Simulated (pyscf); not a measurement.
F–SiH•–SiH₃ (SMILES F[SiH][SiH3]) → F–SiH₂–SiH₂• (SMILES F[SiH2][SiH2]) (hydrogen shift; doublet surface; H–Si broken, H–Si formed). Structures and frequencies: ωB97X-D3(BJ)/def2-SVP in PySCF. Correlated levels are frozen-core, on RHF or UHF. ΔMP2 is the change of the MP2 total energy from the triple- to the quadruple-zeta basis. Rate constants from transition-state theory at the high-pressure limit, CCSD(T)/def2-TZVPP + ΔMP2(QZVPP) energies (ideal gas, 1 atm, RRHO with modes under 100 cm⁻¹ raised to 100, one conformer, R ln 2 for the chiral saddle but not for the pyramidal starting radical, which also has two mirror forms: counting those too would halve every k; no tunnelling), k in s⁻¹.

```tsv
T (K)	1000/T	log10 k
298	3.354	-9.64
600	1.667	?
900	1.111	5.53
1200	0.833	7.42
```

### Question
Fit an Arrhenius line to the three values, give the activation energy, and predict k at 600 K.

### Answer
Least squares gives log10 k = 13.05 − 6.77 × 1000/T, so Ea = 6.77 × ln 10 × 1.987 = 31.0 kcal/mol, against an electronic barrier of 32.3. At 600 K the line gives 1.77; the computed value is 1.73 (ΔG‡ = 31.2 kcal/mol), close to the line. One saddle was located; it need not be the lowest between these sides. The CCSD(T) − MP2 part came from the unnamed code, without density fitting, on the same reference. A UHF reference is spin-contaminated (<S²> up to 0.87), which harms MP2 most.
